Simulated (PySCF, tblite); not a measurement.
Compound: C7H14N2.
Structure used (GFN2-xTB), in Å, numbered top down from 1:
```
atom  x, y, z in Å
C1    -2.533    0.866    1.425
C2    -1.375    1.020    0.796
N3    -0.483    0.006    0.499
N4    -1.016   -1.304    0.511
C5    -1.144   -1.662   -0.894
C6     0.083   -1.032   -1.576
C7     0.429    0.151   -0.643
C8     1.885    0.112   -0.165
C9     2.232    1.320    0.695
H10   -3.137    1.716    1.685
H11   -2.896   -0.108    1.695
H12   -1.002    2.001    0.532
H13   -0.336   -1.914    0.966
H14   -2.067   -1.205   -1.265
H15   -1.206   -2.742   -1.021
H16   -0.132   -0.707   -2.591
H17    0.909   -1.743   -1.607
H18    0.246    1.111   -1.137
H19    2.043   -0.801    0.414
H20    2.542    0.078   -1.037
H21    3.258    1.253    1.049
H22    2.127    2.240    0.123
H23    1.569    1.371    1.555
```

Level of theory: PBE0/pcSseg-1 in PySCF (dipole) on a GFN2-xTB geometry, gas phase.

Masses are those of the commonest isotopes; rigid-rotor values at the optimised geometry. The values belong to one conformer with, in the numbering `[CH2:1]=[CH:2][N:3]1[NH:4][CH2:5][CH2:6][C@@H:7]1[CH2:8][CH3:9]`, C1–C2–N3–N4 19°, C6–C7–C8–C9 177°, C2–N3–N4–C5 105°, N3–N4–C5–C6 37°, N4–C5–C6–C7 -26°, C5–C6–C7–C8 126°.

(1) Give the principal moments of inertia and the rotational constants in cm⁻¹.

(2) What kind of rotor is it?

(3) Is it planar, by Δ = Ic − Ia − Ib?

(4) Give the other two planar moments, Paa and Pbb, and the rms extents of the mass along the axes.

(5) Predict some low-J microwave lines.

(6) Estimate the classical rotational partition function at 25 K, 200 K and 500 K.

Results:

(1) Ia = 243.87, Ib = 340.28, Ic = 511.16 u·Å²; 505379 MHz·u·Å²/I gives 2072, 1485 and 988.7 MHz, that is A = 0.06913, B = 0.04954, C = 0.03298 cm⁻¹.

(2) An asymmetric top; Ray's κ = -0.084.

(3) Not planar: Δ = Ic − Ia − Ib = -72.99 u·Å². For a rigid frame Δ = −2 Σ m c², so Σ m c² = 36.49 u·Å² lies off the ab plane: 14.29 from hydrogen and 22.20 from heavier atoms. The atom farthest from that plane is 1.77 Å away.

(4) Paa = Σ m a² = (Ib + Ic − Ia)/2 = 303.78 and Pbb = Σ m b² = (Ia + Ic − Ib)/2 = 207.38 u·Å². With the mass M = 126.12 u, the rms extents √(P/M) along a, b and c are 1.55, 1.28, 0.54 Å.

(5) The dipole components are |μa| = 1.86 D, |μb| = 1.89 D, |μc| = 0.47 D. Intensities carry the squares of the components, which stand as 0.96 : 1.00 : 0.06 (a : b : c). Some lines, for components of 0.1 D or more:

```csv
type,branch,"J(Ka,Kc)",MHz,lower level (cm⁻¹)
a,Q,"1(1,0) ← 1(1,1)",497,0.102
a,Q,"5(3,2) ← 5(3,3)",1180,1.512
c,Q,"5(3,3) ← 5(2,3)",1813,1.452
c,Q,"4(3,2) ← 4(2,2)",2680,1.000
a,Q,"3(1,2) ← 3(1,3)",2918,0.470
c,R,"1(1,0) ← 0(0,0)",3558,0.000
a,Q,"5(2,3) ← 5(2,4)",3701,1.328
b,Q,"3(2,2) ← 3(1,3)",4107,0.470
b,Q,"5(4,1) ← 5(3,2)",4700,1.552
b,Q,"4(4,1) ← 4(3,2)",5611,1.090
b,Q,"5(1,4) ← 5(0,5)",6273,1.110
b,R,"3(0,3) ← 2(1,2)",6454,0.251
a,R,"3(1,3) ← 2(1,2)",6565,0.251
a,R,"3(0,3) ← 2(0,2)",6753,0.241
b,R,"4(2,2) ← 3(3,1)",7510,0.750
a,R,"4(0,4) ← 3(0,3)",8686,0.466
b,R,"3(2,2) ← 2(1,1)",9183,0.300
a,R,"4(1,3) ← 3(1,2)",10281,0.567
a,R,"4(2,2) ← 3(2,1)",10922,0.636
b,R,"5(1,4) ← 4(2,3)",11650,0.931
c,R,"3(3,1) ← 2(2,1)",11710,0.359
a,R,"5(1,4) ← 4(1,3)",12284,0.910
b,R,"4(3,2) ← 3(2,1)",13602,0.636
c,R,"4(2,3) ← 3(1,3)",13834,0.470
c,R,"5(3,3) ← 4(2,3)",17428,0.931
b,R,"5(5,1) ← 4(4,0)",19915,1.277
c,R,"5(5,1) ← 4(4,1)",19930,1.277
```

(6) Point group C1, symmetry number σ = 1; q = (√π/σ)·√((kT/h)³/(ABC)), k/h = 20836.6 MHz/K: 12100 at 25 K, 273000 at 200 K, 1080000 at 500 K.

Its GFN2-xTB frequencies are all real (lowest 41 cm⁻¹). No vibrational averaging or centrifugal distortion is included, and the geometry carries the error of its method. A rigid rotor knows nothing of inversion at nitrogen or internal rotation, which can split or shift real lines. Quadrupole hyperfine structure (14N) is left out.

Time and hardware: one of the runs behind this, the PBE0/pcSseg-1 NMR shielding run (23 atoms in its input), took 2.2 min on one thread (processor not recorded).
